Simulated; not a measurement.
Np LXIV, 30 electrons, occupied as [Ar] 3d10 4s2 (the NIST ground configuration). All-electron calculation, Dirac Kohn-Sham, PBE, spin-unpolarised, spherical densities, point nucleus. Program: a radial shooting solver on a logarithmic mesh with Libxc functionals.

Normalised radial functions P(r) = r R(r) (large component), r in bohr:

r           2p3/2    3p3/2   3d3/2
0.0005383  0.0072   0.0040  0.0001
0.0006069  0.0090   0.0050  0.0001
0.0006788  0.0111   0.0062  0.0001
0.0007654  0.0138   0.0077  0.0002
0.000863   0.0172   0.0096  0.0002
0.0009653  0.0212   0.0118  0.0003
0.001088   0.0264   0.0147  0.0004
0.001227   0.0329   0.0183  0.0005
0.001373   0.0403   0.0224  0.0006
0.001547   0.0501   0.0279  0.0008
0.001745   0.0622   0.0346  0.0011
0.001952   0.0761   0.0423  0.0013
0.0022     0.0943   0.0524  0.0018
0.002481   0.1167   0.0648  0.0023
0.002775   0.1421   0.0789  0.0030
0.003129   0.1752   0.0972  0.0039
0.003528   0.2157   0.1196  0.0051
0.003946   0.2612   0.1447  0.0066
0.004449   0.3199   0.1770  0.0088
0.005016   0.3907   0.2159  0.0116
0.00561    0.4695   0.2591  0.0151
0.006326   0.5695   0.3137  0.0200
0.007132   0.6881   0.3782  0.0265
0.007978   0.8175   0.4481  0.0346
0.008995   0.9783   0.5346  0.0458
0.01014    1.1641   0.6335  0.0607
0.01134    1.3612   0.7372  0.0789
0.01279    1.5982   0.8601  0.1041
0.01442    1.8612   0.9937  0.1371
0.01613    2.1279   1.1255  0.1765
0.01819    2.4321   1.2700  0.2305
0.0205     2.7479   1.4113  0.2992
0.02293    3.0440   1.5324  0.3794
0.02586    3.3498   1.6393  0.4857
0.02916    3.6274   1.7087  0.6163
0.03261    3.8439   1.7253  0.7626
0.03677    4.0110   1.6749  0.9473
0.04146    4.0918   1.5375  1.1612
0.04637    4.0745   1.3184  1.3853
0.05228    3.9466   0.9788  1.6466
0.05895    3.7037   0.5317  1.9206
0.06593    3.3810   0.0295  2.1753
0.07434    2.9516  -0.5734  2.4296
0.08382    2.4657  -1.2014  2.6432
0.09375    1.9941  -1.7620  2.7847
0.1057     1.5062  -2.2774  2.8530
0.1192     1.0699  -2.6478  2.8182
0.1333     0.7308  -2.8234  2.6858
0.1503     0.4509  -2.8099  2.4414
0.1695     0.2554  -2.5981  2.1098
0.1895     0.1377  -2.2577  1.7494
0.2137     0.0640  -1.8011  1.3462
0.241      0.0264  -1.3216  0.9648
0.2695     0.0102  -0.9121  0.6578
0.3039     0.0032  -0.5566  0.4000
0.3426     0.0008  -0.3041  0.2198
0.3832     0.0002  -0.1549  0.1134
0.4321     0.0000  -0.0658  0.0493
0.4872     0.0000  -0.0240  0.0185
0.5449     0.0000  -0.0080  0.0064
0.6144     0.0000  -0.0021  0.0017
0.6927     0.0000  -0.0004  0.0004
0.7748     0.0000  -0.0001  0.0001
0.8736     0.0000  0.0000  0.0000

2p3/2: eigenvalue -21373 eV, 0 radial nodes, <r> = 0.0551 bohr, 90 % of the charge inside 0.0896 bohr. 3p3/2: eigenvalue -8025.3 eV, 1 radial node at r = 0.0663 bohr, <r> = 0.150 bohr, 90 % of the charge inside 0.224 bohr. 3d3/2: eigenvalue -7516.3 eV, 0 radial nodes, <r> = 0.129 bohr, 90 % of the charge inside 0.199 bohr.

Run time: the run behind this took 0.06 s of wall time on one thread (processor not recorded).
